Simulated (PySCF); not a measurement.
NMR data simulated for an unnamed compound:

1H NMR (500 MHz, computed): δ 12.30 (br s, 1H), 8.11 (dd, J = 9.6, 1.4 Hz, 1H), 7.46 (ddd, J = 9.5, 7.9, 1.4 Hz, 1H), 7.08 (dd, J = 9.5, 1.0 Hz, 1H), 6.83 (ddd, J = 9.6, 7.9, 1.0 Hz, 1H).

13C{1H} NMR (computed): δ 160.5 (C), 140.2 (CH), 134.0 (C), 128.6 (CH), 123.1 (CH), 121.3 (CH).

PySCF 2.14.0 with density-fitted response routines calculation with shieldings: GIAO PBE/pcSseg-1, PBE0-D3(BJ)/def2-SVP geometry and J: B3LYP/pcJ-1 (without the spin–dipole term); no relativistic terms, one computed conformer, one averaged value for each set of equivalent atoms, no solvent model.

References, each an isolated molecule treated in the same way: 1H (σref 31.20), 13C (σref 180.03) against TMS.

Question: Which of these does the molecule contain: an OH group, a benzene ring, a non-aromatic C=C double bond, a methoxy group, an N-methyl group?

Answer: 
- An OH group: yes (δH 12.30 (br s)).
- A benzene ring: yes.
- A non-aromatic C=C double bond: no.
- A methoxy group: no.
- An N-methyl group: no.

The data belong to 2-nitrophenol ([O-][N+](=O)c1ccccc1O, C6H5NO3); they needn't prove each group on their own.

Carbon signals by region: 1 in the far downfield region (above 160 ppm), 5 in the sp2 and nitrile region (100–160 ppm). Above 160 ppm: 160.5, aromatic carbon bearing oxygen.

The OH or NH signal is concentration- and solvent-dependent in practice; the value given is the gas-phase one. Splittings below 1 Hz are ignored in the labels, and close J values are merged. Unscaled 3J(H,H) at this level run about 10 % above measured values. Shifts are as computed. Against solution values, carbons near 30 ppm lie about +2 ppm off and those near 130 ppm about +2 ppm. Of 1211 compounds with measured shifts, 218 miss one by over three times the rms of a fit or turn the order of signals round; such compounds aren't used in these exercises.

Wall time of the runs with 15 atoms in the input: PBE/pcSseg-1 NMR shielding, 44 s; B3LYP/pcJ-1 indirect spin-spin coupling, 63 s. They ran on one thread of Arm Neoverse V1. This isn't a like-for-like benchmark. The hosts were shared, so the times are rough.
